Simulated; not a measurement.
The same substitution along the group B, Al, Ga, In.

Gas-phase electronic energies from the program, PBE0-D4/def2-TZVP geometries. CBS: MP2 limit from def2 TZ/QZ plus the TZ coupled-cluster correction, frozen cores. This one scheme is used for every species. Functionals use def2-TZVPP. B3LYP here is the variant with VWN-RPA as its local correlation; programs differ in this. def2 core potentials past Kr. For Ga, In outer-core shells are correlated without core-valence functions, which leaves a few kJ/mol of doubt a bond. Scalar relativity is left out up to krypton. Each species was taken in one conformer, which may not be the lowest.

```tsv
reaction	B3LYP-D4 (kcal/mol)	B2PLYP (kcal/mol)	ωB97X-V (kcal/mol)	MP2/CBS(def2) (kcal/mol)	CCSD(T)/CBS(def2) (kcal/mol)
`CBC` + `CN[SiH2]O` → `CN[SiH2]OC` + `BC`	23.9	24.9	24.0	26.9	25.5
`[CH3][AlH][CH3]` + `CN[SiH2]O` → `CN[SiH2]OC` + `[CH3][AlH2]`	21.7	23.0	21.6	25.4	23.7
`[CH3][GaH][CH3]` + `CN[SiH2]O` → `CN[SiH2]OC` + `[CH3][GaH2]`	19.1	20.7	19.1	24.1	22.2
`[CH3][InH][CH3]` + `CN[SiH2]O` → `CN[SiH2]OC` + `[CH3][InH2]`	16.2	18.2	16.2	22.1	19.6
```

Largest T1 diagnostic: 0.013, for `[CH3][InH2]`.

Wall times of runs on species here: PBE0-D4/def2-TZVP vibrational analysis (9 runs), 36 s to 2.4 min each. They ran on 2 threads of Arm Neoverse V2 (where recorded). Some shared hosts; development build.
